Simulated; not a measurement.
Reactions of `F[SiH2]C1C[SiH2]1`.

Computed with an electronic-structure code on PBE0-D4/def2-TZVP structures; ΔE is electronic, products minus reactants. CBS: MP2 limit from def2 TZ/QZ plus the TZ coupled-cluster correction, frozen cores. This one scheme is used for every species. Functionals use def2-TZVPP. def2 core potentials past Kr. For Sn outer-core shells are correlated without core-valence functions, which leaves a few kJ/mol of doubt a bond. Each species was taken in one conformer, which may not be the lowest.

```
                                                                           reaction  ωB97M-V (kJ/mol)  MP2/CBS(def2) (kJ/mol)  B2PLYP (kJ/mol)  CCSD(T)/CBS(def2) (kJ/mol)
              `F[SiH2]C1C[SiH2]1` + `CO[SiH2]F` → `F[SiH2]O[SiH2]F` + `CC1C[SiH2]1`              -155                    -165             -160                        -160
                              `F[SiH2]C1C[SiH2]1` + H₂O → `O[SiH2]F` + `C1C[SiH2]1`               -89                     -84              -97                         -85
    `F[SiH2]C1C[SiH2]1` + `[CH3][SnH2][F]` → `F[SiH2][CH2][SnH2][F]` + `C1C[SiH2]1`                 9                      10               10                           9
            `F[SiH2]C1C[SiH2]1` + `N[SiH](F)F` → `F[SiH2]N[SiH](F)F` + `C1C[SiH2]1`               -52                     -50              -55                         -52
`F[SiH2]C1C[SiH2]1` + `[SiH3][NH][SnH3]` → `F[SiH2]N[SiH3]` + `[SnH3][CH]1C[SiH2]1`               -46                     -50              -47                         -48
                      `F[SiH2]C1C[SiH2]1` + `N=C=O` → `O=C=N[SiH2]F` + `C1C[SiH2]1`               -78                     -78              -85                         -77
        `F[SiH2]C1C[SiH2]1` + `BN(C)[SiH2]F` → `CN([SiH2]F)[SiH2]F` + `BC1C[SiH2]1`                22                      19               25                          23
      `F[SiH2]C1C[SiH2]1` + `CC([SiH3])BCl` → `CC([SiH3])[SiH2]F` + `ClBC1C[SiH2]1`               -23                     -25              -21                         -22
                  `F[SiH2]C1C[SiH2]1` + `NC(O)O` → `NC(O)(O)[SiH2]F` + `C1C[SiH2]1`                51                      59               52                          56
                              `F[SiH2]C1C[SiH2]1` + CH₄ → `CC1C[SiH2]1` + `F[SiH3]`                75                      77               72                          74
```

Largest T1 diagnostic: 0.018, for `N=C=O`.

Wall times of runs on species here (3 to 14 atoms): PBE0-D4/def2-TZVPP single point (26 runs), 0.2 to 11 s each on 2 to 4 threads, plus one NVIDIA H100 GPU for one of the runs; wB97M-V/def2-TZVPP single point (26 runs), 0.55 to 25 s each on 2 to 4 threads, plus one NVIDIA H100 GPU for one of the runs; PBE0-D4/def2-TZVP relaxation (26 runs), 0.8 s to 2.1 min each on 2 to 4 threads, plus one NVIDIA H100 GPU for 3 of the runs; PBE0-D4/def2-TZVP vibrational analysis (17 runs), 0.8 s to 3.8 min each on 2 to 4 threads, plus one NVIDIA H100 GPU for one of the runs. They ran on various AMD EPYC, Arm Neoverse and Intel Xeon processors (where recorded). Some hosts and some GPUs were shared, and the program was a development build.
